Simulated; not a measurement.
Values are calculated unless marked as measured or tabulated.
Species: the zirconium ion Zr4+. Configuration: [Ar] 3d10 4s1 4p6 4f1 (not the ground configuration). Level of theory: scalar-relativistic Kohn-Sham, RPBE, spin-unpolarised, spherical densities, point nucleus (a radial shooting solver on a logarithmic mesh with Libxc functionals).

Normalised radial functions P(r) = r R(r), r in bohr:

r	5s
0.001921	0.0262
0.002562	0.0336
0.003389	0.0424
0.004521	0.0532
0.006029	0.0656
0.007978	0.0785
0.01064	0.0914
0.01408	0.1010
0.01878	0.1038
0.02484	0.0943
0.03314	0.0659
0.04384	0.0159
0.05848	-0.0554
0.07799	-0.1300
0.1032	-0.1725
0.1376	-0.1427
0.1821	-0.0219
0.2429	0.1546
0.3214	0.2642
0.4286	0.1879
0.5672	-0.0758
0.7564	-0.3605
1.009	-0.3879
1.335	-0.0505
1.78	0.4594
2.356	0.7338
3.142	0.6105
4.157	0.2956
5.545	0.0755
7.337	0.0091
9.785	0.0004

5s (empty): eigenvalue -36.115 eV, 4 radial nodes at r = 0.0470, 0.189, 0.529, 1.37 bohr, <r> = 2.64 bohr, 90 % of the charge inside 3.73 bohr.

Run time: the calculation behind this needed 0.07 s on one thread (processor not recorded).
